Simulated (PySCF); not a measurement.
The aim was a calculation of H4Si2 (SMILES [SiH][SiH3]), singlet, at the geometry of the source list with TPSS/def2-SV(P) (PySCF).

PySCF was given this input:
```python
from pyscf import gto, scf, dft

mol = gto.Mole()
mol.atom = '''
Si
Si 1 2.290033
H  1 1.472644 2 118.005319
H  1 1.473423 1 104.401282 2 118.082115
H  1 1.472301 3 103.912506 4 109.198473
H  2 1.498034 1 101.976639 5 64.129734
'''
mol.basis = 'def2-sv(p)'
mol.charge = 0
mol.spin = 0
mol.verbose = 3
mol.build()

mf = dft.RKS(mol)
mf.xc = 'tpss'
mf.kernel()
mf.analyze()
```

Output, abridged:

```
site-packages/pyscf/lib/linalg_helper.py:1407: UserWarning: site-packages/pyscf/scf/addons.py:379: matrix a is not strictly positive definite
  warnings.warn('%s:%s: matrix a is not strictly positive definite' %
Traceback (most recent call last):
  File "site-packages/pyscf/lib/linalg_helper.py", line 1401, in cho_solve
  File "site-packages/scipy/linalg/_basic.py", line 300, in solve
  File "site-packages/scipy/linalg/_basic.py", line 84, in _format_emit_errors_warnings
numpy.linalg.LinAlgError: A singular matrix detected: slice(s) [0] are singular.

During handling of the above exception, another exception occurred:

Traceback (most recent call last):
  File "input.py", line 20, in <module>
  File "<string>", line 2, in kernel
  File "site-packages/pyscf/scf/hf.py", line 2099, in scf
  File "site-packages/pyscf/scf/hf.py", line 127, in kernel
  File "site-packages/pyscf/scf/hf.py", line 2491, in get_init_guess
  File "site-packages/pyscf/scf/hf.py", line 2047, in get_init_guess
  File "site-packages/pyscf/scf/hf.py", line 1948, in init_guess_by_minao
  File "site-packages/pyscf/scf/hf.py", line 483, in init_guess_by_minao
  File "site-packages/pyscf/scf/addons.py", line 379, in project_mo_nr2nr
  File "site-packages/pyscf/lib/linalg_helper.py", line 1409, in cho_solve
  File "site-packages/scipy/linalg/_basic.py", line 300, in solve
  File "site-packages/scipy/linalg/_basic.py", line 84, in _format_emit_errors_warnings
numpy.linalg.LinAlgError: A singular matrix detected: slice(s) [0] are singular.
```

Diagnose this run.

Row 4 names one atom for both the bond and the angle. The run stops with an error: `numpy.linalg.LinAlgError: A singular matrix detected: slice(s) [0] are singular.`. Mend: name two different atoms.
```diff
 H  1 1.472644 2 118.005319
-H  1 1.473423 1 104.401282 2 118.082115
+H  1 1.473423 3 104.401282 2 118.082115
 H  1 1.472301 3 103.912506 4 109.198473
```
The mended run converges to -581.16017 Eh.
